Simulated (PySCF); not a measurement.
Constitutional and geometric isomers with formula C3H5N. Isolated molecules, 0 K electronic values unless said otherwise. One relaxed conformer stands for each flexible species; it need not be the lowest. Strings in code marks are SMILES. All members: neutral, multiplicity 1. Level: B3LYP-D3(BJ)/def2-TZVP // PBE0-D4/def2-TZVP (PySCF), beside PBE-D3(BJ)/def2-TZVP // PBE0-D4/def2-TZVP (PySCF) at the same geometries. B3LYP has the VWN-RPA correlation part, as in Gaussian. Delta-SCF ions had no search for a lower state.  The removal energy is E(N − 1 electrons) − E(N electrons) at the parent's geometry.

```json
[
 {"species": "`CC#CN`", "vertical ionisation energy (Delta-SCF), PBE (eV)": "8.20", "vertical ionisation energy (Delta-SCF), B3LYP-D3(BJ) (eV)": "8.35"},
 {"species": "`C1=CNC1`", "vertical ionisation energy (Delta-SCF), PBE (eV)": "8.47", "vertical ionisation energy (Delta-SCF), B3LYP-D3(BJ) (eV)": "8.52"},
 {"species": "`CC=C=N`", "vertical ionisation energy (Delta-SCF), PBE (eV)": "8.66", "vertical ionisation energy (Delta-SCF), B3LYP-D3(BJ) (eV)": "8.80"},
 {"species": "`C=C=NC`", "vertical ionisation energy (Delta-SCF), PBE (eV)": "8.76", "vertical ionisation energy (Delta-SCF), B3LYP-D3(BJ) (eV)": "8.86"},
 {"species": "`N=C1CC1`", "vertical ionisation energy (Delta-SCF), PBE (eV)": "9.23", "vertical ionisation energy (Delta-SCF), B3LYP-D3(BJ) (eV)": "9.45"},
 {"species": "`C#CCN` (C–C–N–H torsion 58°)", "vertical ionisation energy (Delta-SCF), PBE (eV)": "9.31", "vertical ionisation energy (Delta-SCF), B3LYP-D3(BJ) (eV)": "withheld"},
 {"species": "`CCC#N`", "vertical ionisation energy (Delta-SCF), PBE (eV)": "11.49", "vertical ionisation energy (Delta-SCF), B3LYP-D3(BJ) (eV)": "11.80"}
]
```

Problem. Fit y = a + b·x, y being the vertical ionisation energy (Delta-SCF) at the first level, to the 6 complete rows by least squares, with x = the PBE value in eV. Give a, b and the rms residual, and predict the withheld value.

Solution. Means of the 6 rows: x̄ = 9.135, ȳ = 9.2967 eV. Σ(x − x̄)² = 7.2378 and Σ(x − x̄)(y − ȳ) = 7.7112, so b = 1.065 and a = ȳ − b·x̄ = -0.432 eV. The rms residual is 0.043 eV. At x = 9.31 the line gives 9.48 eV. The run for `C#CCN` (C–C–N–H torsion 58°) gave 9.55 eV, so the line is off by 0.07 eV, within twice the rms residual.

Codes: PySCF.
